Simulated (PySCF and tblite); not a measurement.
Computed ¹H and ¹³C shifts (ppm) of 5 molecules with 9 carbons each, averaged over conformers at 298.15 K: GIAO mPW1PW91/pcSseg-1 (IEF-PCM, chloroform) on GFN2-xTB geometries, unscaled, against TMS (¹H), TMS (¹³C) at the same level; H on other atoms than carbon is left out (PySCF, tblite).

P. ¹H: 7.71 (2H), 7.59 (2H), 7.58 (1H), 2.66 (2H), 1.56 (2H), 0.91 (3H) ¹³C: 150.6 (1C), 135.2 (2C), 134.7 (2C), 131.7 (1C), 42.9 (1C), 32.3 (1C), 16.0 (1C)
Q. ¹H: 8.23 (2H), 8.04 (1H), 7.94 (2H), 7.40 (1H), 7.11 (1H), 6.59 (1H) ¹³C: 199.5 (1C), 145.6 (1C), 143.5 (1C), 141.8 (1C), 140.2 (1C), 136.0 (2C), 135.0 (2C)
R. ¹H: 8.88 (2H), 7.61 (2H), 1.38 (9H) ¹³C: 168.4 (1C), 156.2 (2C), 127.3 (2C), 37.8 (1C), 32.7 (3C)
S. ¹H: 8.55 (2H), 8.01 (1H), 7.93 (2H), 3.20 (2H), 1.31 (3H) ¹³C: 208.0 (1C), 141.0 (1C), 140.8 (1C), 135.7 (2C), 135.0 (2C), 36.4 (1C), 10.6 (1C)
T. ¹H: 8.43 (2H), 7.22 (2H), 4.12 (3H), 2.70 (3H) ¹³C: 203.0 (1C), 172.3 (1C), 138.2 (2C), 133.4 (1C), 118.8 (2C), 57.3 (1C), 29.9 (1C)

The molecules:
1. C9H8O, SMILES C=CC(=O)c1ccccc1
2. propiophenone, C₉H₁₀O, SMILES CCC(=O)c1ccccc1
3. C₉H₁₀O₂, SMILES COc1ccc(C(C)=O)cc1
4. C9H12, SMILES CCCc1ccccc1
5. C₉H₁₃N, SMILES CC(C)(C)c1ccncc1

**Question.** Which spectrum belongs to which molecule?

**Answer.** P is 4; Q is 1; R is 5; S is 2; T is 3.

Assigned:
1. [CH2:1]=[CH:2][C:3](=[O:4])[c:5]1[cH:6][cH:7][cH:8][cH:9][cH:10]1: ¹³C: 199.5 (C3), 145.6 (C5), 143.5 (C1), 141.8 (C2), 140.2 (C8), 136.0 (C6/C10), 135.0 (C7/C9) ppm.
2. [CH3:1][CH2:2][C:3](=[O:4])[c:5]1[cH:6][cH:7][cH:8][cH:9][cH:10]1: ¹³C: 208.0 (C3), 141.0 (C8), 140.8 (C5), 135.7 (C6/C10), 135.0 (C7/C9), 36.4 (C2), 10.6 (C1) ppm.
3. [CH3:1][O:2][c:3]1[cH:4][cH:5][c:6]([C:7]([CH3:8])=[O:9])[cH:10][cH:11]1: ¹³C: 203.0 (C7), 172.3 (C3), 138.2 (C5/C10), 133.4 (C6), 118.8 (C4/C11), 57.3 (C1), 29.9 (C8) ppm.
4. [CH3:1][CH2:2][CH2:3][c:4]1[cH:5][cH:6][cH:7][cH:8][cH:9]1: ¹³C: 150.6 (C4), 135.2 (C5/C9), 134.7 (C6/C8), 131.7 (C7), 42.9 (C3), 32.3 (C2), 16.0 (C1) ppm.
5. [CH3:1][C:2]([CH3:3])([CH3:4])[c:5]1[cH:6][cH:7][n:8][cH:9][cH:10]1: ¹³C: 168.4 (C5), 156.2 (C7/C9), 127.3 (C6/C10), 37.8 (C2), 32.7 (C1/C3/C4) ppm.

Unscaled shifts at such levels can be off by 15 ppm or more for ¹³C and 0.8 ppm for ¹H.

For scale, the study of C=CC(=O)c1ccccc1 took 3 min on 1 thread of Arm Neoverse V1 (shared host) (rough), launched as `OMP_NUM_THREADS=1 python ens_run.py task.json out`.
